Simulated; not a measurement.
Bh, 107 electrons, occupied as [Rn] 5f14 6d4 7s2 7d1 (not the ground configuration).

Calculated with a radial shooting solver on a logarithmic mesh with Libxc functionals: non-relativistic Kohn-Sham, BLYP, spin-polarised, spherical densities, point nucleus; open shells are filled with parallel spins first (spin-orbit coupling, left out, can overturn this in heavy ions); relativity is left out, which matters for an element this heavy.

Energy parts (eV):
total: -999747.20
kinetic: 999606.08
electron-nucleus: -2370629.73
Hartree: 386484.68
exchange-correlation: -15208.23

Orbitals (lengths in bohr, moments of r in powers of bohr; <r^-3> diverges for s and p1/2):
orbital  occ.  eigenvalue (eV)  <r^-3>      <r>   <1/r>      <r^2>
1s up       1        -137485.5       -  0.01412   106.4  0.0002662
1s down     1        -137485.5       -  0.01412   106.4  0.0002662
2s up       1        -24594.12       -  0.05876   25.40   0.004041
2s down     1        -24593.98       -  0.05876   25.40   0.004041
2p up       3        -23916.26   45100  0.04946   25.46   0.002955
2p down     3        -23916.15   45100  0.04946   25.46   0.002955
3s up       1        -6520.229       -   0.1446   10.14    0.02380
3s down     1        -6520.179       -   0.1446   10.14    0.02380
3p up       3        -6177.049   10540   0.1366   10.11    0.02155
3p down     3        -6177.003   10540   0.1366   10.11    0.02155
3d up       5        -5535.220    1951   0.1177   10.08    0.01607
3d down     5        -5535.139    1951   0.1177   10.08    0.01607
4s up       1        -1787.602       -   0.3006   4.732     0.1015
4s down     1        -1787.524       -   0.3006   4.732     0.1015
4p up       3        -1620.635    2930   0.2978   4.665     0.1003
4p down     3        -1620.549    2930   0.2978   4.665     0.1003
4d up       5        -1306.970   508.1   0.2895   4.537    0.09597
4d down     5        -1306.864   508.1   0.2895   4.537    0.09597
4f up       7        -865.8174   141.7   0.2686   4.350    0.08308
4f down     7        -865.7176   141.7   0.2686   4.350    0.08307
5s up       1        -417.5789       -   0.5955   2.302     0.3956
5s down     1        -417.3828       -   0.5955   2.302     0.3956
5p up       3        -346.4848   792.4   0.6121   2.217     0.4199
5p down     3        -346.2912   792.2   0.6121   2.217     0.4198
5d up       5        -218.3057   120.6   0.6542   2.032     0.4845
5d down     5        -218.0952   120.6   0.6539   2.032     0.4839
5f up       7         -58.8940   23.14   0.7891   1.645     0.7293
5f down     7         -58.4806   23.28   0.7855   1.651     0.7214
6s up       1         -67.1921       -    1.299  0.9964      1.880
6s down     1         -65.4514       -    1.292   1.004      1.861
6p up       3         -45.6708   132.8    1.428  0.8995      2.285
6p down     3         -43.7014   135.8    1.422  0.9060      2.269
6d up       4         -13.6789   11.77    1.924  0.6615      4.260
6d down     0         -11.6125   11.52    1.966  0.6524      4.490
7s up       1          -8.2420       -    3.317  0.3764      12.37
7s down     1          -7.4551       -    3.437  0.3604      13.28
7d up       1          -0.6330  0.2823    9.345  0.1320      101.6

The highest occupied level is 7d up at -0.633 eV. The configuration is held as typed, so some empty levels lie below it. Virial ratio -V/T = 2.00014. The electron density at the nucleus is 8.887e+05 e/bohr^3. Summed over all electrons, <r^2> = 183.2 bohr^2, which gives a Langevin (diamagnetic) susceptibility term of -145 x 10^-6 cm^3/mol.

The calculation behind this took 0.31 s (wall time) on one thread (processor not recorded).
